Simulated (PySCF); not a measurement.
Bonds: Cu1-As2, Cu1-C15, As2-C3, As2-C4, As2-C5. C3 carries H6, H7, H8; C4 carries H9, H10, H11; C5 carries H12, H13, H14; C15 carries H16, H17, H18.

Geometry: PBE0-D3(BJ)/def2-SVP; GIAO shifts from PySCF 2.14, gas phase, non-relativistic, averaged over equivalent atoms.

At PBE0/pcSseg-1 (pcSseg-2 on Cu) (242 basis functions, 84 s wall time on 1 thread of an Arm Neoverse V1, shared host):
```csv
atoms,δ (ppm)
As2,479.5
C3/C4/C5,12.8
C15,-15.8
H6/H7/H8/H9/H10/H11/H12/H13/H14,0.96
H16/H17/H18,-0.76
```

Chemical shifts δ = σref − σ; ⁷⁵As (σ = 1910.42 ppm) against AsH3; ¹³C (σ = 184.41 ppm), ¹H (σ = 31.27 ppm) against TMS, all at this level.

Task: What do these become at B3LYP/pcSseg-1 (pcSseg-2 on Cu)?

Result: 
```
                          atoms  δ at B3LYP/pcSseg-1 (pcSseg-2 on Cu)  change
                            As2                                 495.2   +15.7
                       C3/C4/C5                                  13.9    +1.1
                            C15                                 -15.3    +0.5
H6/H7/H8/H9/H10/H11/H12/H13/H14                                  0.96   +0.00
                    H16/H17/H18                                 -0.68   +0.08
```

Referencing at the same level of theory: ⁷⁵As (σref 1863.78) vs AsH3; ¹³C (σref 179.24) and ¹H (σref 31.38) against TMS.

The largest change is at As2 (arsenic bonded to 3 C, Cu). Cost: 242 basis functions, 59 s wall time on 1 thread of an Arm Neoverse V1, shared host.

Relativistic effects, spin–orbit coupling among them, are left out; they matter for As and for the light atoms bonded to it.
